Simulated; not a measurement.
Reactions of `O[SiH](Cl)Br`.

Program: an electronic-structure code. Geometries: PBE0-D4/def2-TZVP. ΔE: electronic, gas phase. CBS: MP2 limit from def2 TZ/QZ plus the TZ coupled-cluster correction, frozen cores. This one scheme is used for every species. Functionals use def2-TZVPP. No spin–orbit coupling; open shells (•) take unrestricted orbitals. For Br outer-core shells are correlated without core-valence functions, which leaves a few kJ/mol of doubt a bond. Scalar relativity is left out up to krypton. Each species was taken in one conformer, which may not be the lowest.

| reaction | CCSD(T)/CBS(def2) (kcal/mol) |
| --- | --- |
| `O[SiH](Cl)Br` + `N[SiH](O)O` → `O[SiH](O)N[SiH](O)Cl` + HBr | ? |
| `O[SiH](Cl)Br` + `FC[SiH2]CF` → `O[SiH](Cl)CF` + `FC[SiH2]Br` | -0.3 |
| `O[SiH](Cl)Br` + `F[C](F)F`• → `O[Si](Cl)Br`• + `FC(F)F` | -15.1 |
| `O[SiH](Cl)Br` + `O[SiH](O)S` → `O[SiH](O)S[SiH](O)Cl` + HBr | 5.4 |
| `O[SiH](Cl)Br` + `C=N[SiH](N)[SiH3]` → `C=N[SiH](O)Br` + `N[SiH]([SiH3])Cl` | -3.5 |
| `O[SiH](Cl)Br` + `NC(N)(N)[SiH3]` → `O[Si]([SiH3])(Cl)Br` + `NC(N)N` | -8.0 |
| `O[SiH](Cl)Br` + HCl → `O[SiH](Cl)Cl` + HBr | -1.0 |
| `O[SiH](Cl)Br` + `C[SiH](O)Cl` → `O[Si@H](Cl)C[Si@H](O)Cl` + HBr | ? |

**Question.** Fill in the missing values. (An estimate is asked.)

**Answer.** Computed: `O[SiH](Cl)Br` + `N[SiH](O)O` → `O[SiH](O)N[SiH](O)Cl` + HBr: +3.0 kcal/mol; `O[SiH](Cl)Br` + `C[SiH](O)Cl` → `O[Si@H](Cl)C[Si@H](O)Cl` + HBr: +18.3 kcal/mol.

Largest T1 diagnostic: 0.014, for `F[C](F)F`•.

Wall times of runs on species here (2 to 14 atoms): PBE0-D4/def2-TZVPP single point (22 runs), 0.2 to 13 s each on 2 to 4 threads, plus one NVIDIA H100 GPU for 3 of the runs; PBE0-D4/def2-TZVP vibrational analysis (13 runs), 1.5 s to 4.7 min each on 2 to 4 threads. They ran on various AMD EPYC, Arm Neoverse and Intel Xeon processors (where recorded). Some hosts and some GPUs were shared, so the times are rough. The program was a development build.
